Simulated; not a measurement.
Reactions of CH4BrIn (`[CH3][InH][Br]`).

Calculated with an electronic-structure code (gas phase, PBE0-D4/def2-TZVP geometries, no zero-point term in ΔE). CBS: MP2 limit from def2 TZ/QZ plus the TZ coupled-cluster correction, frozen cores. This one scheme is used for every species. DFT in def2-TZVPP. Triplets are unrestricted, without spin–orbit coupling. def2 core potentials past Kr. For Br, In, Sn outer-core shells are correlated without core-valence functions, which leaves a few kJ/mol of doubt a bond. Scalar relativity is left out up to krypton. One conformer a species, not always the lowest.

| reaction | CCSD(T)/CBS(def2) (kcal/mol) |
| --- | --- |
| `[CH3][InH][Br]` + `O[Si](O)([SiH3])Br` → `[CH3][In]([Br])[Br]` + `O[SiH](O)[SiH3]` | -6.7 |
| `[CH3][InH][Br]` + `O[SiH3]` → `[SiH3][O][InH][Br]` + CH₄ | -17.2 |
| `[CH3][InH][Br]` + `SC1[SiH2]C[SiH2]1` → `[CH3][In]([SH])[Br]` + `C1[SiH2]C[SiH2]1` | ? |
| `[CH3][InH][Br]` + H₂ → `[CH3][InH2]` + HBr | 34.6 |
| `[CH3][InH][Br]` + `[AlH2][SH]` → `C[S][AlH2]` + `[Br][InH2]` | 13.1 |
| `[CH3][InH][Br]` + CH₃OH → `C[O][InH][Br]` + CH₄ | -12.2 |
| `[CH3][InH][Br]` + `CC(C)=CCl` → `[CH3][In]([Cl])[Br]` + `C=C(C)C` | ? |
| `[CH3][InH][Br]` + `CNC` → `C[N](C)[InH][Br]` + CH₄ | ? |
| `[CH3][InH][Br]` + `C[CH2][Sn][F]` → `C[CH](C)[Sn][F]` + `[Br][InH2]` | 8.5 |
| `[CH3][InH][Br]` → `[CH2]` (triplet) + `[Br][InH2]` | 112.4 |

(1) Fill in the missing values. (Best estimate.)

Largest T1 diagnostic: 0.015, for `C[CH2][Sn][F]`.

## Answers

(1) The program gave: `[CH3][InH][Br]` + `SC1[SiH2]C[SiH2]1` → `[CH3][In]([SH])[Br]` + `C1[SiH2]C[SiH2]1`: -37.4 kcal/mol; `[CH3][InH][Br]` + `CC(C)=CCl` → `[CH3][In]([Cl])[Br]` + `C=C(C)C`: -42.8 kcal/mol; `[CH3][InH][Br]` + `CNC` → `C[N](C)[InH][Br]` + CH₄: -9.6 kcal/mol.

Wall times of runs on species here (2 to 13 atoms): PBE0-D4/def2-TZVPP single point (26 runs), 0.05 to 13 s each on 2 to 4 threads, plus one NVIDIA H100 GPU for one of the runs; PBE0-D4/def2-TZVP vibrational analysis (25 runs), 0.15 s to 5 min each on 2 to 4 threads, plus one NVIDIA H100 GPU for 2 of the runs. They ran on various AMD EPYC, Arm Neoverse and Intel Xeon processors (where recorded). Some hosts and some GPUs were shared, and the program was a development build.
